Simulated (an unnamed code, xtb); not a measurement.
One start, two levels: H2O3Si2, drawn as O1[SiH]2O[SiH]1O2.

```xyz
7

Si    -0.1810     0.7782    -0.6176
Si     0.1812    -0.7781     0.6177
O      1.2250    -0.2052    -0.6179
O     -1.1335    -0.6420    -0.4765
O     -0.0913     0.8476     1.0946
H     -0.4451     1.9112    -1.5173
H      0.4446    -1.9116     1.5169
```
Charge 0, spin multiplicity 1.

With GFN2-xTB as run in xtb 6.7.1 the first stationary point (saddle of order 2, 269i, 269i cm⁻¹; D3h, probably held by the symmetry of the start) lies 19.5 kcal/mol below the start; after following the imaginary mode down by a further 71.5 kcal/mol, it rearranges (lost Si1–O3, Si2–O4), SMILES O=[SiH]O[SiH]=O; point group C2.

**Question.** What does PBE0/def2-TZVP, restricted (unnamed code) give from the same start?

**Answer.** A different outcome from GFN2-xTB: the first stationary point (minimum) lies 0.79 kcal/mol below the start; the cage stays as drawn, with no bond formed or lost (the short Si1–Si2 contact is already there in the start); point group D3h.
Distances (Å): Si1–Si2 2.043, Si1–O3 1.706, Si1–O4 1.706, Si1–O5 1.706, Si1–H6 1.463, Si2–O3 1.706, Si2–O4 1.706, Si2–O5 1.706, Si2–H7 1.463; angles (°): Si2–Si1–O3 53.2, Si2–Si1–O4 53.2, Si2–Si1–O5 53.2, Si2–Si1–H6 180.0, O3–Si1–O4 87.9, O3–Si1–O5 87.8, O3–Si1–H6 126.8, O4–Si1–O5 87.8, O4–Si1–H6 126.8, O5–Si1–H6 126.8, Si1–Si2–O3 53.2, Si1–Si2–O4 53.2, Si1–Si2–O5 53.2, Si1–Si2–H7 180.0 (the first ones only).  Bonds are judged by distance (1.2 times the sum of covalent radii, 1.32 for bridging hydrogen, 1.5 where pieces are held stiffly; atoms across a flat four-ring of two O, N, S or halogen bridges, and doubly bridged s-block atoms, are not joined).
